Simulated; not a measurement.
Reactions of `O[SiH](F)O[SiH2]F`.

Computed with an electronic-structure code on PBE0-D4/def2-TZVP structures; ΔE is electronic, products minus reactants. CCSD(T)/CBS adds triple-zeta CCSD(T) − MP2 to the extrapolated MP2 energy (def2 sets, frozen cores). This one scheme is used for every species, atoms too. DFT in def2-TZVPP. Open shells (•) are unrestricted, without spin–orbit coupling. Spin–orbit coupling would lower the free atoms: a little for F, O, Si. Each species was taken in one conformer, which may not be the lowest.

```csv
reaction,ωB97M-V (kJ/mol),PBE0-D4 (kJ/mol),B2PLYP (kJ/mol),CCSD(T)/CBS(def2) (kJ/mol)
`O[SiH](F)O[SiH2]F` → `O[Si](O)(F)[SiH2]F`,151,132,154,152
`O[SiH](F)O[SiH2]F` → 2 F• + 4 H• + 2 O• + 2 Si•,4061,3974,4011,4088
`O[SiH](F)O[SiH2]F` + `O=CO` → `O=CO[SiH2]F` + `O[SiH](O)F`,34,36,35,34
`O[SiH](F)O[SiH2]F` → `O[SiH2][Si](O)(F)F`,152,132,154,152
`O[SiH](F)O[SiH2]F` + CH₃OH → `CO[SiH2]F` + `O[SiH](O)F`,12,13,12,14
`O[SiH](F)O[SiH2]F` → `O[SiH2]F` + `O[Si]F`,260,271,265,275
`O[SiH](F)O[SiH2]F` + `N[SiH2]F` → `O[SiH](F)N[SiH2]F` + `O[SiH2]F`,58,55,62,58
`O[SiH](F)O[SiH2]F` + `S[SiH2]Cl` → `F[SiH2]S[SiH2]Cl` + `O[SiH](O)F`,56,47,63,57
`O[SiH](F)O[SiH2]F` + H₂ → `O[SiH2]O[SiH2]F` + H–F,148,138,147,144
`O[SiH](F)O[SiH2]F` + H₂O → `O[SiH](O)O[SiH2]F` + H–F,45,42,46,44
```

Largest T1 diagnostic: 0.016, for `O=CO`.

Wall-clock times of runs on species here (2 to 11 atoms): PBE0-D4/def2-TZVPP single point (19 runs), 0.05 to 7 s each on 2 to 4 threads, plus one NVIDIA H100 GPU for one of the runs; PBE0-D4/def2-TZVP vibrational analysis (16 runs), 0.15 s to 4.1 min each on 2 to 4 threads. They ran on various AMD EPYC and Arm Neoverse processors (where recorded). Some hosts and some GPUs were shared with other jobs. The program was a development build.
